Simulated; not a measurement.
Consider the formal exchange of groups at the Si–Sn bond: `O=C[SiH2][SnH2][OH]` + Br₂ → `O=C[SiH2]Br` + `[OH][SnH2][Br]`.

Gas-phase electronic energies from the program, PBE0-D4/def2-TZVP geometries. CBS: MP2 limit from def2 TZ/QZ plus the TZ coupled-cluster correction, frozen cores. Elements past krypton have def2 core potentials. For Br, Sn outer-core shells are correlated without core-valence functions, which leaves a few kJ/mol of doubt a bond. Scalar relativity is left out up to krypton. One conformer a species, not always the lowest.

`O=C[SiH2][SnH2][OH]`:

Cartesian coordinates in Å:
```
O -0.565 0.250 2.033
C -0.034 -0.792 1.737
Si 0.486 -1.206 -0.081
Sn 0.140 0.998 -1.362
O -1.441 1.812 -0.522
H 0.157 -1.544 2.538
H -0.400 -2.315 -0.533
H 1.884 -1.722 -0.050
H -0.281 0.830 -3.004
H 1.476 2.053 -1.181
H -1.422 1.636 0.425
```

Br₂:

```xyz
2

Br    0.289   -0.364   -1.042
Br   -0.289    0.364    1.042
```

`O=C[SiH2]Br`:

Cartesian coordinates in Å:
```
O -1.518 -0.899 -1.131
C -0.568 -0.170 -1.022
Si 0.265 0.013 0.706
Br 1.949 1.449 0.554
H -0.175 0.388 -1.902
H 0.783 -1.308 1.129
H -0.736 0.527 1.667
```

`[OH][SnH2][Br]`:

Z-matrix (Å, degrees):
```
Sn
Br 1 2.480
O 1 1.953 2 107.1
H 1 1.694 2 109.5 3 113.3
H 1 1.702 2 106.5 3 -118.3
H 3 0.960 1 113.5 2 -51.4
```

```csv
species,CCSD(T)/CBS(def2) energy (Eh)
`O=C[SiH2][SnH2][OH]`,-695.09243
Br₂,-5146.62008
`O=C[SiH2]Br`,-2977.43874
`[OH][SnH2][Br]`,-2864.37583
```

Q: Work out ΔE.

A: ΔE = (-2977.43874) + (-2864.37583) − (-695.09243) − (-5146.62008) = -0.10206 Eh = -2.78 eV.

Largest T1 diagnostic among the species: 0.015.

From PBE to PBE0 (25 % exact exchange), in def2-TZVPP and without D4, ΔE moves by −0.17 eV. In def2-TZVPP, CCSD(T) changes the Hartree–Fock value by +0.37 eV (the triples alone add +0.05 eV) and MP2 changes it by +0.18 eV.

Wall times of runs on species here (2 to 11 atoms): PBE0-D4/def2-TZVPP single point (4 runs), 0.8 to 3.4 s each; PBE0-D4/def2-TZVP relaxation (4 runs), 1.1 to 84 s each; CCSD(T)/def2-TZVPP single point (4 runs), 1.8 s to 4.6 min each; PBE0-D4/def2-TZVP vibrational analysis (4 runs), 4.8 s to 2.8 min each. They ran on 2 to 4 threads of Arm Neoverse V1 or Arm Neoverse V2 (where recorded). Some hosts were shared, so the times are rough. The program was a development build.
